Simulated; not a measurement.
Harmonic frequencies (cm⁻¹) at PBE0-D4/def2-TZVP from the program: 80, 133, 161, 290, 405, 439, 521, 552, 569, 584, 650, 766, 937, 958, 1905, 1911, 2235, 2252.

Q: Which molecule is it?
A. `NC1=NC1F`
B. `[GeH3][C]1=CO1`
C. `IB1C[SiH2]1`
D. `[AlH2][B]1[SiH2][Se]1`

A: D.

Wall times of runs on species here: PBE0-D4/def2-TZVP vibrational analysis (4 runs), 89 s to 2.9 min each. They ran on 2 threads of various AMD EPYC and Arm Neoverse processors. Shared hosts; development build.
